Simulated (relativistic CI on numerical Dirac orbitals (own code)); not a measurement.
# Calculated levels, Lv XLVI

These numbers are calculated, not measured: Dirac-Coulomb-Breit CI, KLI orbitals optimised for each configuration, a model potential for QED, unscaled Slater integrals (own radial code, finite nucleus).

Configurations in the expansion (outside the closed core [Kr] 4d10 4f14): 5s2.5p6.5d3, 5s2.5p6.5d2.5f, 5s2.5p5.5d4, 5s2.5p6.5d2.5g, 5s2.5p6.5d2.6s, 5s2.5p5.5d3.5f, 5s.5p6.5d4, 5s2.5p6.5d.5f.6s, 5s2.5p5.5d3.5g, 5s2.5p6.5d2.6p, 5s.5p6.5d3.5f, 5s2.5p6.5d.5f.5g, 5s2.5p6.5d2.6d, 5s.5p6.5d3.5g, 5s2.5p6.5d2.7s, 5s2.5p6.5d2.6g, 5s.5p6.5d3.6s, 5s2.5p6.5d2.8s, 5s2.5p6.5d.5f2, 5s2.5p6.5f3, 5s2.5p6.5f2.5g, 5s2.5p6.5f2.6s, 5s2.5p5.5d.5f3, 5s2.5p6.5d.6s2, 5s2.5p6.5f.6s2, 5s2.5p6.5g.6s2, 5s2.5p5.5d.5f.6s2, 5s.5p6.5d2.6s2, 5s.5p6.5d.5f.6s2, 5s.5p6.5d.5g.6s2, 5s.5p5.5d2.5f.6s2. Double excitations out of closed p, d and f shells are left out; levels of such configurations are missing from the list, as are those of other unlisted configurations, and high levels can miss mixing partners. These lack a partner that the ground configuration has and come out too high: 5s2.5p5.5d3.5g, 5s2.5p6.5d2.6p, 5s.5p6.5d3.5f, 5s2.5p6.5d2.6d, 5s.5p6.5d3.5g.

The lowest level is 5s2.5p6.5d3 2D_3/2, with 42 % of that term; Hund's rules for 5s2.5p6.5d3 give 4F with J = 3/2, of which the calculation keeps J, while another term leads.

| No. | Configuration | Term | J | E (cm⁻¹) | % | Next component (%) | Lifetime (s) | jj configuration (%) |
| --- | --- | --- | --- | --- | --- | --- | --- | --- |
| 1 | 5s2.5p6.5d3 | 2D | 3/2 | 0 | 42 | 39 4F |  | 5d3/2^3 (99) |
| 2 | 5s2.5p6.5d3 | 4F | 5/2 | 378881 | 78 | 19 2D | 8.60e-07 | 5d3/2^2 5d5/2 (99) |
| 3 | 5s2.5p6.5d3 | 4P | 3/2 | 393857 | 38 | 34 4F | 1.11e-06 | 5d3/2^2 5d5/2 (99) |
| 4 | 5s2.5p6.5d3 | 2H | 9/2 | 409428 | 50 | 40 2G |  | 5d3/2^2 5d5/2 (99) |
| 5 | 5s2.5p6.5d3 | 4P | 1/2 | 410599 | 55 | 44 2P | 2.92e-06 | 5d3/2^2 5d5/2 (99) |
| 6 | 5s2.5p6.5d3 | 2G | 7/2 | 410889 | 50 | 25 4F | 2.20e-04 | 5d3/2^2 5d5/2 (99) |
| 7 | 5s2.5p6.5d3 | 2D | 5/2 | 480896 | 51 | 25 2F | 1.17e-05 | 5d3/2^2 5d5/2 (98) |
| 8 | 5s2.5p6.5d3 | 4F | 7/2 | 783928 | 72 | 25 2G | 5.07e-07 | 5d3/2 5d5/2^2 (99) |
| 9 | 5s2.5p6.5d3 | 4F | 9/2 | 800029 | 47 | 39 2H | 8.56e-07 | 5d3/2 5d5/2^2 (99) |
| 10 | 5s2.5p6.5d3 | 4P | 3/2 | 812221 | 40 | 36 2D | 4.68e-07 | 5d3/2 5d5/2^2 (99) |
| 11 | 5s2.5p6.5d3 | 4P | 5/2 | 820646 | 49 | 29 2D | 7.93e-07 | 5d3/2 5d5/2^2 (99) |
| 12 | 5s2.5p6.5d3 | 2P | 1/2 | 820993 | 55 | 44 4P | 6.81e-07 | 5d3/2 5d5/2^2 (99) |
| 13 | 5s2.5p6.5d3 | 2H | 11/2 | 827262 | 99 | 1 5s2.5p5.5d3.5f 2H | 2.25e-06 | 5d3/2 5d5/2^2 (99) |
| 14 | 5s2.5p6.5d3 | 2F | 7/2 | 850905 | 73 | 24 2G | 1.76e-06 | 5d3/2 5d5/2^2 (99) |
| 15 | 5s2.5p6.5d3 | 2F | 5/2 | 851976 | 44 | 43 2D | 1.38e-06 | 5d3/2 5d5/2^2 (99) |
| 16 | 5s2.5p6.5d3 | 2D | 3/2 | 913794 | 85 | 11 2P | 1.01e-06 | 5d3/2 5d5/2^2 (99) |
| 17 | 5s2.5p6.5d3 | 2G | 9/2 | 1205707 | 46 | 42 4F | 4.50e-07 | 5d5/2^3 (99) |
| 18 | 5s2.5p6.5d3 | 2P | 3/2 | 1242935 | 46 | 36 2D | 4.33e-07 | 5d5/2^3 (99) |
| 19 | 5s2.5p6.5d3 | 2D | 5/2 | 1274218 | 57 | 20 2F | 3.89e-07 | 5d5/2^3 (99) |
| 20 | 5s2.5p5.5d4 | 4P° | 3/2 | 1479941 | 20 | 19 4D° | 4.55e-11 | 5p3/2^3 5d3/2^4 (98) |
| 21 | 5s2.5p5.5d4 | 4D° | 5/2 | 1832859 | 28 | 22 6D° | 4.83e-11 | 5p3/2^3 5d3/2^3 5d5/2 (98) |
| 22 | 5s2.5p5.5d4 | 4P° | 1/2 | 1861289 | 27 | 25 2P° | 2.80e-11 | 5p3/2^3 5d3/2^3 5d5/2 (99) |
| 23 | 5s2.5p5.5d4 | 2F° | 7/2 | 1864974 | 24 | 24 4D° | 5.21e-11 | 5p3/2^3 5d3/2^3 5d5/2 (97) |
| 24 | 5s2.5p5.5d4 | 2D° | 3/2 | 1866028 | 26 | 22 4F° | 5.17e-11 | 5p3/2^3 5d3/2^3 5d5/2 (98) |
| 25 | 5s2.5p5.5d4 | 4F° | 9/2 | 1866411 | 27 | 22 4G° | 5.72e-11 | 5p3/2^3 5d3/2^3 5d5/2 (98) |
| 26 | 5s2.5p5.5d4 | 4G° | 11/2 | 1884933 | 30 | 30 2H° | 9.60e-11 | 5p3/2^3 5d3/2^3 5d5/2 (99) |
| 27 | 5s2.5p5.5d4 | 2G° | 7/2 | 1890602 | 22 | 21 2F° | 3.63e-11 | 5p3/2^3 5d3/2^3 5d5/2 (97) |
| 28 | 5s2.5p5.5d4 | 2F° | 5/2 | 1906033 | 24 | 22 2D° | 4.56e-11 | 5p3/2^3 5d3/2^3 5d5/2 (98) |
| 29 | 5s2.5p5.5d4 | 4D° | 3/2 | 1920552 | 21 | 17 4P° | 3.44e-11 | 5p3/2^3 5d3/2^3 5d5/2 (96) |
| 30 | 5s2.5p5.5d4 | 4D° | 5/2 | 1929412 | 24 | 18 2D° | 3.88e-11 | 5p3/2^3 5d3/2^3 5d5/2 (97) |

Energies count from the lowest computed level; ° marks odd parity; lifetimes are radiative, by E1, M1, E2, M2, E3 decay to levels of this space only; some are left blank where a channel outside the calculation adds to the decay or the decay crosses a small, uncertain gap. Filled j subshells are mostly left out of the jj labels.

The mean weight of the leading LS term, summed over parents, in these 30 levels is 45 %, and that of the leading jj configuration (from the same eigenvectors) 98 %, so jj coupling describes them better and the LS labels are nominal.

At this charge energies of transitions that change n are usually good to better than 1 %, and those within a shell (Δn = 0) to a few per cent.

LS names give the leading component of a level, which can be under half, so a name can repeat, a term be missing and a line seem to break the LS rules.

Cost: the calculation behind this took 17 s (wall time) on one thread of Intel Xeon Platinum 8259CL (Skylake/Cascade Lake). The host was shared with other jobs, which can slow a run.
